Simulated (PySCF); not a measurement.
One of the candidates below gave these computed data.

All candidates are C5H5NO.

| technique | computed result |
| --- | --- |
| Polarisability | 67.0 au [CAM-B3LYP/def2-SVPD] |
| Rotational structure | rotational constants A, B, C: 6.008, 2.648, 1.838 GHz [PBE0-D3(BJ)/def2-SVP] |
| 13C NMR | chemical shifts (computed TMS as zero) by class: 167.3 (1 C), 157.3 (2 C), 113.7 (2 C) ppm [GIAO PBE0/pcSseg-1] |
| Valence photoelectron | vertical ionisation energy: 9.53 eV [ΔSCF CAM-B3LYP/def2-SVPD] |
| 1H NMR | chemical shifts (computed TMS as zero) by class: 8.54 (2 H), 6.55 (2 H), 4.08 (1 H) ppm [GIAO PBE0/pcSseg-1] |
| Couplings | largest of the computed one-bond spin–spin couplings (means over like bonds): 13C–1H +186.4 (×2), 13C–1H +168.4 (×2), 17O–1H -78.1, 13C–13C +67.7 (×2), 13C–13C +61.4 (×2), 17O–13C +22.1, 15N–13C +0.5 (×2) Hz [B3LYP/pcJ-1, spin–dipole term left out for some pairs] |
| NMR, other nuclei | isotropic shieldings of nuclei other than C and H, by class: -72 (1 N), 202 (1 O) ppm [GIAO PBE0/pcSseg-1] |

Gas-phase values; electronic properties from PySCF, density fitting. Levels stand in brackets. The structure is a single PBE0-D3(BJ)/def2-SVP conformer in the gas phase; no vibrational or solvent corrections. NMR classes are plain means over equivalent atoms (diastereotopic ones count apart unless rotation or inversion swaps them), as if these changed places fast.

Question: Which candidate is it?
A. `C=Nc1ccoc1`
B. `Oc1cccnc1`
C. `Oc1ccncc1`
D. `Oc1ccccn1`
E. `[H]/N=C\c1ccco1`

Answer: C. It is `Oc1ccncc1`. Numbering: `[OH:1][c:2]1[cH:3][cH:4][n:5][cH:6][cH:7]1`. Its formula, C5H5NO, gives 4 degrees of unsaturation: 1 ring and 3 π bonds in the structure found (Kekulé form). 5 carbons fall into 3 classes; from least to most shielded: aromatic carbon bearing oxygen [C2] (167.3 ppm), aromatic CH next to a ring nitrogen [C4/C6] (157.3 ppm, 2 C), aromatic CH carbon [C3/C7] (113.7 ppm, 2 C, up to 2.3 ppm apart in this geometry). Hydrogen classes from least to most shielded: 2 H on 2 like atoms (aromatic CH next to a ring nitrogen), C4/C6 (8.54 ppm), 2 H on 2 aromatic CH carbons, C3/C7 (6.55 ppm, a mean of values up to 0.5 ppm apart in this geometry), 1 H on a phenol-type oxygen, O1 (4.08 ppm). The other shieldings belong to: -72 ppm, pyridine-type nitrogen [N5]; 202 ppm, phenol-type oxygen [O1]. The couplings run between: +186.4 Hz, aromatic CH next to a ring nitrogen [C4] and its hydrogen (with 1 like pair); +168.4 Hz, aromatic CH carbon [C3] and its hydrogen (with 1 like pair); -78.1 Hz, phenol-type oxygen [O1] and its hydrogen; +67.7 Hz, aromatic carbon bearing oxygen [C2] and aromatic CH carbon [C3] (with 1 like pair); +61.4 Hz, aromatic CH carbon [C3] and aromatic CH next to a ring nitrogen [C4] (with 1 like pair); +22.1 Hz, phenol-type oxygen [O1] and aromatic carbon bearing oxygen [C2]; +0.5 Hz, pyridine-type nitrogen [N5] and aromatic CH next to a ring nitrogen [C4] (with 1 like pair). The first electron is taken from the HOMO, whose largest Löwdin shares are 0.21 on the phenol-type oxygen, 0.20 on the pyridine-type nitrogen, 0.17 on the aromatic carbon bearing oxygen and 0.17 on an aromatic CH carbon. The optimised geometry has point group Cs and is an asymmetric top.

The others, at the same levels:
- `Oc1ccccn1` fails: it has 5 carbon classes against 3; its computed 13C shifts are 167.0 (1 C), 153.8 (1 C), 145.0 (1 C), 120.8 (1 C), 111.5 (1 C) ppm, 1H shifts are 8.17 (1 H), 7.67 (1 H), 6.79 (1 H), 6.73 (1 H), 5.30 (1 H) ppm and vertical ionisation energy is 9.03 eV (against 9.53 eV).
- `C=Nc1ccoc1` fails: its computed vertical ionisation energy is 8.60 eV (against 9.53 eV), rotational constant A is 8.094 GHz (against 6.008 GHz) and smallest rotational constant is 1.700 GHz (against 1.838 GHz).
- `Oc1cccnc1` fails: it has 5 carbon classes against 3; its computed 13C shifts are 157.4 (1 C), 147.0 (1 C), 139.7 (1 C), 129.3 (1 C), 125.5 (1 C) ppm, 1H shifts are 8.33 (1 H), 8.12 (1 H), 7.24 (1 H), 7.16 (1 H), 3.85 (1 H) ppm and vertical ionisation energy is 9.03 eV (against 9.53 eV).
- `[H]/N=C\c1ccco1` fails: its computed vertical ionisation energy is 8.93 eV (against 9.53 eV), static isotropic polarisability is 70.1 au (against 67.0 au) and rotational constant A is 8.131 GHz (against 6.008 GHz).

Each candidate is one conformer, not necessarily the lowest. Dipoles, sizes and rotational constants follow the conformer. The torsions of the flexible species, by atom-mapped SMILES:
- `[OH:1][c:2]1[cH:3][cH:4][n:5][cH:6][cH:7]1`: H–O1–C2–C3 180°
- `[OH:1][c:2]1[cH:3][cH:4][cH:5][cH:6][n:7]1`: H–O1–C2–C3 180°
- `[CH2:1]=[N:2][c:3]1[cH:4][cH:5][o:6][cH:7]1`: C1–N2–C3–C4 -143°
- `[OH:1][c:2]1[cH:3][cH:4][cH:5][n:6][cH:7]1`: H–O1–C2–C3 180°
- `[H]/[N:1]=[CH:2]\[c:3]1[cH:4][cH:5][cH:6][o:7]1`: N1–C2–C3–C4 0°

Wall times with 12 atoms in the input: PBE0/pcSseg-1 NMR shielding (3 runs), 12 to 13 s each; B3LYP/pcJ-1 indirect spin-spin coupling, 31 s; PBE0-D3(BJ)/def2-SVP geometry optimisation (3 runs), 26 to 38 s each; TDDFT CAM-B3LYP/def2-SVPD (5 runs), 70 s to 1.7 min each. They ran on one thread (processor not recorded). Each time covers all that its run computed.
